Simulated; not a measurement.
Consider the cleavage of the B–Al bond: `C[B]([GeH3])[AlH][F]` + HCl → `C[B](Cl)[GeH3]` + `[F][AlH2]`.

Isolated molecules relaxed with PBE0-D4/def2-TZVP; ΔE leaves out vibrations. CCSD(T)/CBS adds triple-zeta CCSD(T) − MP2 to the extrapolated MP2 energy (def2 sets, frozen cores). This one scheme is used for every species. DFT in def2-TZVPP. B3LYP here is the variant with VWN-RPA as its local correlation; programs differ in this. For Ge outer-core shells are correlated without core-valence functions, which leaves a few kJ/mol of doubt a bond. Scalar relativity is left out up to krypton. One conformer a species, not always the lowest.

Question: Is it downhill or uphill in electronic energy at CCSD(T)/CBS, and by how much? (An estimate is asked.)

Answer: the program gave: Downhill: ΔE = -30.0 kcal/mol.

Question: What do these levels give: LDA (SPW92), PBE-D4, B3LYP-D4, BHLYP-D4, ωB97M-V, r2SCAN, r2SCANh, CCSD(T)/def2-SVP, CCSD/def2-TZVPP, MP2/def2-QZVPP, HF/CBS(def2), CCSD/CBS(def2)? (Best estimate.)

Answer: The calculation gave: LDA (SPW92) -29.7, PBE-D4 -28.6, B3LYP-D4 -30.4, BHLYP-D4 -31.0, ωB97M-V -31.4, r2SCAN -30.8, r2SCANh -30.9, CCSD(T)/def2-SVP -32.2, CCSD/def2-TZVPP -29.9, MP2/def2-QZVPP -32.5, HF/CBS(def2) -32.3, CCSD/CBS(def2) -29.8 kcal/mol.

Largest T1 diagnostic among the species: 0.013.

Leaving LDA and LC-ωPBE aside and taking each functional with its dispersion term where it has one, the values, not all of them listed here, spread over 4.5 kcal/mol, from B97M-V to PBE-D4. LDA lies −0.9 kcal/mol from PBE without D4. From BLYP to BHLYP (50 % exact exchange), in def2-TZVPP and without D4, ΔE moves by −1.4 kcal/mol.

Wall-clock times of runs on species here (2 to 12 atoms): PBE-D4/def2-TZVPP single point (4 runs), 0.25 to 3.9 s each; B3LYP-D4/def2-TZVPP single point (4 runs), 0.25 to 8.5 s each; wB97M-V/def2-TZVPP single point (4 runs), 0.8 to 20 s each; CCSD(T)/def2-TZVPP single point (4 runs), 0.25 s to 6.9 min each. They ran on 2 to 4 threads of Arm Neoverse V1 or Arm Neoverse V2 (where recorded). Some hosts were shared, so the times are rough. The program was a development build.
